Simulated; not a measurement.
**Energy profile**

The step: CH₇NO₂Si ([CH3][NH][SiH]([OH])[OH]) → SiH₂O₂ ([OH][Si][OH]) + CH₅N ([CH3][NH2]) (still joined by a long Si–N bond); bonds formed: N2–H4; bonds broken: Si1–H4; bonds weakened to dative contacts: Si1–N2 (atoms numbered as in the saddle structure below).

Si1  (-0.991, 0.957, 0.026)
N2  (-0.059, -0.568, -0.576)
C3  (0.484, -1.547, 0.345)
H4  (-1.453, -0.503, -0.467)
O5  (-0.660, 2.041, -1.180)
O6  (-0.271, 1.398, 1.447)
H7  (0.320, -0.606, -1.516)
H8  (-0.139, -1.557, 1.246)
H9  (1.502, -1.299, 0.660)
H10  (0.483, -2.553, -0.084)
H11  (0.255, 2.305, -1.313)
H12  (0.528, 1.931, 1.413)
(Å)

Electronic energies by CCSD(T) at an estimated basis limit (MP2 extrapolated from triple and quadruple zeta, plus CCSD(T) − MP2 in triple zeta), on PBE0-D4/def2-TZVP structures; CH$_{7}$NO$_{2}$Si, closed shell; no counterpoise correction. Basis: def2-TZVPP and def2-QZVPP; cores frozen in the correlated methods. Extrapolation: Hartree–Fock as exp(−7.88 √X), correlation as X^−2.97.

Question: Give the profile in kJ/mol, counted from the start structure. (An estimate is asked for; the value comes from the calculation.)

Answer: The calculation gives:
| point | kJ/mol |
| --- | --- |
| start structure | 0.0 |
| saddle | 323.5 |
| end structure | 146.0 |
| separated: SiH$_{2}$O$_{2}$ (linked as [OH][Si][OH]; Si1, O5, O6, H11, H12; singlet) + CH$_{5}$N (linked as [CH3][NH2]; N2, C3, H4, H7, H8, H9, H10; singlet) | 203.5 |

No T1 diagnostic of these runs exceeds 0.015. The restricted Hartree–Fock reference is unstable towards an unrestricted one at one or more of these structures.

Losses and insertions of silylenes and their heavier kin drive the gas-phase chemistry of silicon and germanium vapour deposition.

For scale, one of the runs: CCSD(T)/def2-TZVPP, 264 basis functions, launched by `dft run in.yaml --threads 8 --pin off --events-out ev --progress --plain --max-ram 19148MiB`. Hardware: 8 CPU threads of an Arm Neoverse V1, shared host. Wall time 110 s; peak host memory 6.7 GiB.
